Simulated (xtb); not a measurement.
Calculation: xtb with GFN2-xTB.

```
xtb start.xyz --ohess tight --gfn 2 --chrg 0 --uhf 0 --iterations 400

# start.xyz
9

C     -1.041960    -0.102882     0.033375
C      0.442516    -0.059034     0.006612
N      1.178006     0.949593    -0.286168
O      1.058527    -1.187817     0.347584
H     -1.385526    -0.115771     1.070934
H     -1.394724    -1.002051    -0.478946
H     -1.458335     0.773337    -0.470558
H      0.587816     1.756055    -0.518927
H      2.013680    -1.011429     0.296094
```

Output:

```
[...]
        11        2.0000           -0.4212215             -11.4620
        12        2.0000           -0.3838948             -10.4463 (HOMO)
        13                         -0.2104907              -5.7277 (LUMO)
        14                          0.0638729               1.7381
        15                          0.1149390               3.1276
        16                          0.1608951               4.3782
        17                          0.1793090               4.8792
       ...                                ...                  ...
        21                          0.5959065              16.2154
      -------------------------------------------------------------
                  HL-Gap            0.1734041 Eh            4.7186 eV
             Fermi-level           -0.2971928 Eh           -8.0870 eV


         :::::::::::::::::::::::::::::::::::::::::::::::::::::
         ::                     SUMMARY                     ::
         :::::::::::::::::::::::::::::::::::::::::::::::::::::
         :: total energy             -13.804463390311 Eh    ::
         :: gradient norm              0.000317894852 Eh/a0 ::
         :: HOMO-LUMO gap              4.718566660557 eV    ::
         ::.................................................::
         :: SCC energy               -13.964227101871 Eh    ::
         :: -> isotropic ES            0.034871120819 Eh    ::
         :: -> anisotropic ES          0.000524947798 Eh    ::
         :: -> anisotropic XC          0.007512151044 Eh    ::
         :: -> dispersion             -0.003451779287 Eh    ::
         :: repulsion energy           0.159763711560 Eh    ::
         :: add. restraining           0.000000000000 Eh    ::
         :: total charge              -0.000000000000 e     ::
         :::::::::::::::::::::::::::::::::::::::::::::::::::::

           -------------------------------------------------
          |                Numerical Hessian                |
           -------------------------------------------------
step length          :   0.00500
SCC accuracy         :   0.30000
Hessian scale factor :   1.00000
frozen atoms in %    :   0.00000    0
RMS gradient         :   0.00032
estimated CPU  time      0.00 min
estimated wall time      0.00 min

writing file <hessian>.

 projected vibrational frequencies (cm⁻¹)
eigval :       -0.00    -0.00    -0.00     0.00     0.00     0.00
eigval :       43.18   394.18   499.41   509.24   639.06   827.16
eigval :      895.29   993.47  1010.46  1101.62  1178.64  1340.84
eigval :     1380.28  1452.60  1460.98  1748.86  3021.93  3042.92
eigval :     3052.00  3417.37  3474.89
           -------------------------------------------------
          |                Property Printout                |
           -------------------------------------------------

    * Orbital Energies and Occupations

         #    Occupation            Energy/Eh            Energy/eV
      -------------------------------------------------------------
         1        2.0000           -0.7214234             -19.6309
         2        2.0000           -0.6560984             -17.8533
         3        2.0000           -0.6306441             -17.1607
         4        2.0000           -0.6002848             -16.3346
         5        2.0000           -0.5560984             -15.1322
         6        2.0000           -0.5452089             -14.8359
         7        2.0000           -0.5143162             -13.9953
         8        2.0000           -0.4847020             -13.1894
         9        2.0000           -0.4823154             -13.1245
        10        2.0000           -0.4802608             -13.0686
        11        2.0000           -0.4212215             -11.4620
        12        2.0000           -0.3838948             -10.4463 (HOMO)
        13                         -0.2104908              -5.7277 (LUMO)
        14                          0.0638729               1.7381
        15                          0.1149390               3.1276
        16                          0.1608951               4.3782
        17                          0.1793089               4.8792
        18                          0.1989740               5.4144
        19                          0.2130492               5.7974
        20                          0.3244943               8.8299
        21                          0.5959064              16.2154
      -------------------------------------------------------------
                  HL-Gap            0.1734040 Eh            4.7186 eV
             Fermi-level           -0.2971928 Eh           -8.0870 eV

     #   Z          covCN         q      C6AA      α(0)
     1   6 C        3.754    -0.131    23.079     6.850
     2   6 C        2.742     0.254    22.735     7.807
     3   7 N        1.775    -0.395    31.165     8.267
     4   8 O        1.663    -0.376    20.380     6.094
     5   1 H        0.925     0.066     2.126     2.280
     6   1 H        0.925     0.067     2.120     2.277
     7   1 H        0.925     0.050     2.325     2.384
     8   1 H        0.860     0.142     1.459     1.892
     9   1 H        0.805     0.324     0.654     1.270

 Mol. C6AA /au·bohr⁶  :        679.161532
 Mol. C8AA /au·bohr⁸  :      14435.267742
 Mol. α(0) /au        :         39.123030

Wiberg/Mayer (AO) data.
largest (>0.10) Wiberg bond orders for each atom

 ---------------------------------------------------------------------------
     #   Z sym  total        # sym  WBO       # sym  WBO       # sym  WBO
 ---------------------------------------------------------------------------
     1   6 C    3.995 --     2 C    0.996     7 H    0.985     6 H    0.972
                             5 H    0.963
     2   6 C    3.933 --     3 N    1.802     4 O    1.119     1 C    0.996
     3   7 N    2.990 --     2 C    1.802     8 H    0.952     4 O    0.140
     4   8 O    2.172 --     2 C    1.119     9 H    0.871     3 N    0.140
     5   1 H    0.996 --     1 C    0.963
     6   1 H    0.996 --     1 C    0.972
     7   1 H    0.998 --     1 C    0.985
     8   1 H    0.980 --     3 N    0.952
     9   1 H    0.895 --     4 O    0.871
 ---------------------------------------------------------------------------

Topologies differ in total number of bonds
Writing topology from bond orders to xtbtopo.mol

molecular dipole:
                 x           y           z       tot (Debye)
 q only:       -0.223      -0.101       0.044
   full:       -0.474      -0.011       0.027       1.208
molecular quadrupole (traceless):
                xx          xy          yy          xz          yz          zz
 q only:        2.191      -2.434      -1.269       0.713       0.115      -0.922
  q+dip:        1.559      -3.276      -1.140       0.950       0.229      -0.419
   full:        1.290      -3.576      -1.235       1.042       0.370      -0.055

           -------------------------------------------------
          |                Geometry Summary                 |
           -------------------------------------------------

      molecular mass/u    :       59.0672837
   center of mass at/Å    :        0.4065290      -0.1099415       0.0279464
  moments of inertia/u·Å² :        0.4558166E+02   0.5456397E+02   0.9702045E+02
rotational constants/cm⁻¹ :        0.3698337E+00   0.3089517E+00   0.1737534E+00

 * 6 selected distances

     #   Z          #   Z                                           value/Å
     2   6 C        3   7 N                                       1.2602868
     2   6 C        4   8 O                                       1.3404422 (max)
     1   6 C        5   1 H                                       1.0886812
     1   6 C        6   1 H                                       1.0870264
Molecule has no symmetry elements
It seems to be the C1 point group
     1   6 C        7   1 H                                       1.0865655
     4   8 O        9   1 H                                       0.9683331 (min)

 * 4 distinct bonds (by element types)

   Z      Z             #   av. dist./Å        max./Å        min./Å
   1 H    6 C           3     1.0874244     1.0886812     1.0865655
   6 C    7 N           1     1.2602868     1.2602868     1.2602868
   1 H    8 O           1     0.9683331     0.9683331     0.9683331
   6 C    8 O           1     1.3404422     1.3404422     1.3404422

           -------------------------------------------------
          |               Frequency Printout                |
           -------------------------------------------------
 projected vibrational frequencies (cm⁻¹)
eigval :       -0.00    -0.00    -0.00     0.00     0.00     0.00
eigval :       43.18   394.18   499.41   509.24   639.06   827.16
eigval :      895.29   993.47  1010.46  1101.62  1178.64  1340.84
eigval :     1380.28  1452.60  1460.98  1748.86  3021.93  3042.92
eigval :     3052.00  3417.37  3474.89
 reduced masses (amu)
   1: 11.16   2: 12.26   3: 10.82   4: 11.65   5: 13.36   6: 12.46   7:  1.90   8:  9.84
   9:  7.79  10:  9.70  11:  4.70  12:  2.56  13: 10.50  14:  4.80  15:  5.27  16:  6.02
  17:  5.42  18:  8.59  19:  3.95  20:  1.60  21:  1.64  22: 12.32  23:  1.80  24:  1.46
  25:  1.90  26:  1.88  27:  1.85
 IR intensities (km·mol⁻¹)
   1:  0.13   2:  0.23   3:  0.34   4:  0.30   5:  0.11   6:  0.63   7:  0.67   8:  1.49
   9: 15.19  10: 30.06  11:195.56  12: 40.53  13:  7.19  14: 17.10  15: 34.97  16:135.62
  17:130.25  18:158.54  19: 57.21  20:  4.70  21: 21.21  22:388.47  23:  9.48  24:  5.95
  25: 23.75  26:  6.03  27: 27.10
 Raman intensities (Ä⁴*amu⁻¹)
   1:  0.00   2:  0.00   3:  0.00   4:  0.00   5:  0.00   6:  0.00   7:  0.00   8:  0.00
   9:  0.00  10:  0.00  11:  0.00  12:  0.00  13:  0.00  14:  0.00  15:  0.00  16:  0.00
  17:  0.00  18:  0.00  19:  0.00  20:  0.00  21:  0.00  22:  0.00  23:  0.00  24:  0.00
  25:  0.00  26:  0.00  27:  0.00
 output can be read by thermo (or use thermo option).
 writing <g98.out> molden fake output.
 recommended (thermochemical) frequency scaling factor: 1.0
           -------------------------------------------------
          |             Thermodynamic Functions             |
           -------------------------------------------------

c1  symmetry found (for desy threshold:  0.10E+00) used in thermo

          ...................................................
          :                      SETUP                      :
          :.................................................:
          :  # frequencies                          21      :
          :  # imaginary freq.                       0      :
          :  linear?                             false      :
          :  only rotor calc.                    false      :
          :  symmetry                               c1      :
          :  rotational number                       1      :
          :  scaling factor                  1.0000000      :
          :  rotor cutoff                   50.0000000 cm⁻¹ :
          :  imag. cutoff                  -20.0000000 cm⁻¹ :
          :.................................................:

    mode    ω/cm⁻¹     T·S(HO)/kcal·mol⁻¹    T·S(FR)/kcal·mol⁻¹   T·S(vib)
   ------------------------------------------------------------------------
       1     43.18    -1.52289 ( 35.73%)    -1.09827 ( 64.27%)    -1.24999
   ------------------------------------------------------------------------

   temp. (K)  partition function   enthalpy   heat capacity  entropy
                                   cal/mol     cal/K/mol   cal/K/mol   J/K/mol
 298.15  VIB   8.37                 1266.985      9.069      7.556
         ROT  0.375E+05              888.752      2.981     23.912
         INT  0.314E+06             2155.737     12.050     31.468
         TR   0.439E+27             1481.254      4.968     38.131
         TOT                        3636.9908    17.0183    69.5993   291.2036

       T/K    H(0)-H(T)+PV         H(T)/Eh          T*S/Eh         G(T)/Eh
   ------------------------------------------------------------------------
    298.15    0.579591E-02    0.775226E-01    0.330689E-01    0.444537E-01
   ------------------------------------------------------------------------

         :::::::::::::::::::::::::::::::::::::::::::::::::::::
         ::                  THERMODYNAMIC                  ::
         :::::::::::::::::::::::::::::::::::::::::::::::::::::
         :: total free energy         -13.760009717490 Eh   ::
         ::.................................................::
         :: total energy              -13.804463390312 Eh   ::
         :: zero point energy           0.071726642166 Eh   ::
         :: G(RRHO) w/o ZPVE           -0.027272969344 Eh   ::
         :: G(RRHO) contrib.            0.044453672821 Eh   ::
         :::::::::::::::::::::::::::::::::::::::::::::::::::::

optimized geometry written to: xtbopt.xyz

           -------------------------------------------------
          | TOTAL ENERGY              -13.804463390312 Eh   |
          | TOTAL ENTHALPY            -13.726940834368 Eh   |
          | TOTAL FREE ENERGY         -13.760009717490 Eh   |
          | GRADIENT NORM               0.000318011574 Eh/α |
          | HOMO-LUMO GAP               4.718562641565 eV   |
           -------------------------------------------------

------------------------------------------------------------------------
```

Cost: very roughly 0.13 core-seconds.
